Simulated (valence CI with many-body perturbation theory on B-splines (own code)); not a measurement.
**Ds46+: input, log and results**

Calculated by configuration interaction combined with many-body perturbation theory (CI+MBPT): four valence electrons over a frozen Dirac-Fock core [Kr] 4d10 4f14, radial functions for each j: 11 s, 11 p, 10 d, 8 f, 5 g, 2 h, with the one-electron correlation potential Σ1 (screened to all orders), the two-electron term Σ2, the three-electron term Σ3, Breit, model QED; selected single and double excitations, second order for the rest, scaled by the run's own slope (own B-spline code, finite nucleus).

Command, and the settings that its task file holds:

```sh
python run_cv.py task.json out
```

```
atom Ds  Z=110  mass_number=282  rms_radius_fm=6.0522
core [Kr] 4d10 4f14
valence 5s2 5p2
avg = 1
basis = M
breit = 1
cap = 32000
capref = 2000
cscale = 1
de = 0.0
dress = 0
eps = 2e-08
extrap = 1
h = 0.27
hh = 1
l2 = 3
lcore = 6
maxit = 60
n2 = 5
natural = 1
nlev = 150
nno = [5, 5, 5, 4, 2, 1]
nroot = 36
nsp = [6, 6, 5, 4, 3, 1]
pt2 = 1
qed = 1
rpa = 1
s1 = 1
s2 = 1
s3 = 1
screen = 1
tol = 2e-05
whole = 1
```

It took 91 s on 1 thread of Arm Neoverse V1 (shared host).

Log. The first blocks belong to the next ion, which gives the ionisation energy. Fields: 2J, parity (1 odd), roots, reference size, generating configurations, candidates as configurations/state functions, variational space P, stored matrix elements, Davidson steps; e2 is the range of second-order energies in hartree. The first line gives the box (bohr), its intervals, the orbitals and the steps of their self-consistent field. Window is the range of levels sought, series limit the energy at which the first omitted orbital would enter, core excitation an estimate of the first excitation out of the core, left out the lowest levels not solved, and shifts from estimates the range by which levels moved from their first estimate, all in cm⁻¹.

```
rmax 6.0 intervals 59 orbitals 83 references ['5s2 5p2', '5s 5p3', '5s2 5p 5d', '5s2 5p 5f', '5s 5p2 5d'] scf 4 t 1.9
2J=1 par=1 roots 2 ref 33 generators 3 cand 4469/6640 P 1893/2812 nnz 1.5e+06 it 5
2J=1 par=1 roots 2 ref 33 generators 7 cand 5291/8300 P 2385/3606 nnz 2.4e+06 it 4
   second order: generators 10 cand 5949/9342 e2 -0.00001 -0.00000
reference levels 1328, estimated 13, window 2919499 1/cm; series limit 12176916, core excitation 3649374
2J=0 par=0 roots 2 ref 46 generators 5 cand 10912/17761 P 2653/3718 nnz 1.9e+06 it 4
2J=0 par=0 roots 2 ref 46 generators 8 cand 14223/24361 P 3349/4806 nnz 2.9e+06 it 4
   second order: generators 12 cand 25007/49310 e2 -0.00003 -0.00001
2J=2 par=0 roots 2 ref 102 generators 3 cand 9849/34934 P 2129/6398 nnz 5.1e+06 it 4
2J=2 par=0 roots 2 ref 102 generators 6 cand 19459/82864 P 4273/13489 nnz 2.1e+07 it 5
   second order: generators 12 cand 21895/101647 e2 -0.00004 -0.00004
2J=4 par=0 roots 2 ref 148 generators 4 cand 12808/55252 P 2082/6398 nnz 5.6e+06 it 4
2J=4 par=0 roots 2 ref 148 generators 10 cand 21143/114129 P 4106/14056 nnz 2.7e+07 it 5
   second order: generators 16 cand 26856/174948 e2 -0.00005 -0.00005
2J=4 par=1 roots 2 ref 150 generators 4 cand 14380/59634 P 1910/6400 nnz 4.9e+06 it 4
2J=4 par=1 roots 2 ref 150 generators 10 cand 22757/126058 P 4671/17075 nnz 3.3e+07 it 5
   second order: generators 15 cand 26021/164214 e2 -0.00007 -0.00005
2J=2 par=1 roots 2 ref 115 generators 3 cand 9704/29325 P 2486/6399 nnz 4.8e+06 it 4
2J=2 par=1 roots 2 ref 115 generators 11 cand 23833/108985 P 4898/14302 nnz 2.2e+07 it 5
   second order: generators 15 cand 27296/137322 e2 -0.00004 -0.00004
left out: unestimated 4464017, estimated 3604533, shifts from estimates 0 to 46
operators 8.2
```

The Davidson iterations converged.

The last digits are not significant, and no measured levels were compared; by estimate large intervals hold to a few tenths of a per cent, small ones and those within an open d or f shell to about a per cent. The list stops below the first excitations out of the core. The start configuration was taken from a lighter ion of the sequence.

| Property | Result |
| --- | --- |
| Valence energy | -332.1088 hartree |
| Ionisation energy | 2129.2 eV |
| Reference configurations for the orbitals | 5s2 5p2, 5s 5p3, 5s2 5p 5d, 5s2 5p 5f, 5s 5p2 5d |
| Radial orbitals | 83 |
| Box radius | 5.955 bohr |
| Largest variational space | 17075 |
| Lowest levels | (5s^2 5p1/2^2) J=0 0, (5s^2 5p1/2 5p3/2) J=1 1896800, (5s^2 5p1/2 5p3/2) J=2 1924200, (5s 5p1/2^2 5p3/2) J=2 2764400, (5s 5p1/2^2 5p3/2) J=1 2856900 cm⁻¹ |

Levels are named by their leading jj configuration (3d3/2^4 stands for four electrons in 3d with j = 3/2), which in mixed levels can hold well under half, so a name can repeat and another be missing.
